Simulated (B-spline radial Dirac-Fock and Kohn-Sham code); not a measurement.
## How the binding energies of Pd⁴⁺ add up

System: Pd⁴⁺, 1s2 2s2 2p6 3s2 3p6 3d10 4s2 4p6 4d6, inside a Watson sphere of charge -4 and radius 2 Å (a model of the Madelung potential; inside it an electron's potential energy is raised by 28.8 eV); nuclear rms radius 4.5318 fm (A = 106).

Input of the calculation (task.json; shells as n, l, electrons):

```json
{"items": [{
  "Z": 46,
  "q": 4,
  "cfg": [[1, 0, 2], [2, 0, 2], [2, 1, 6], [3, 0, 2], [3, 1, 6], [3, 2, 10], [4, 0, 2], [4, 1, 6], [4, 2, 6]],
  "A": 106,
  "rrms": 4.5318,
  "watson": [-4, 2.0],
  "do": ["binding"]
}]}
```

Run with: `python xray_run.py task.json out`

Method: Dirac-Fock energy differences between relaxed states, corrected for Breit and QED terms. Computed with a radial atomic solver. Correlation energy is missing from these numbers. Energies are counted from the vacuum level.

All terms are in eV, carry their sign (relaxation lowers the binding energy) and add up to the binding energy; ⟨r⟩ is the mean radius of the orbital in the initial state.

```
subshell  −ε (Koopmans)  relaxation   Breit     QED  binding energy  ⟨r⟩ (bohr)
      1s        24525.2      -59.39  -48.66  -24.48         24392.6       0.032
      2s         3691.4      -30.11   -4.30   -2.94          3654.0       0.138
   2p1/2         3415.2      -33.27   -7.32    0.26          3374.9       0.117
   2p3/2         3255.0      -32.33   -4.84   -0.06          3217.7       0.122
      3s          727.6      -10.88   -0.57   -0.57           715.5       0.377
   3p1/2          617.3      -11.23   -1.04    0.05           605.0       0.370
   3p3/2          588.4      -10.86   -0.60   -0.01           576.9       0.380
   3d3/2          394.8      -12.18   -0.27    0.06           382.4       0.355
   3d5/2          389.1      -11.99   -0.08    0.04           377.1       0.358
      4s          134.4       -2.30   -0.08   -0.10           131.9       0.938
   4p1/2          96.98       -2.05   -0.15    0.01           94.80       1.000
   4p3/2          92.08       -1.92   -0.07    0.00               ?       1.025
      4d          36.44       -1.23    0.01    0.01           35.22       1.253
```

Q: Which binding energy belongs in the row of 4p3/2?

A: 90.09 eV, the sum of the terms in that row (to rounding).

For the deepest level, K (1s), the Breit terms make up -0.199 % of the binding energy, QED -0.100 % and orbital relaxation -0.243 %.

Spin-orbit splittings: 2p 157.1 eV, 3p 28.11 eV, 3d 5.31 eV, 4p 4.71 eV.
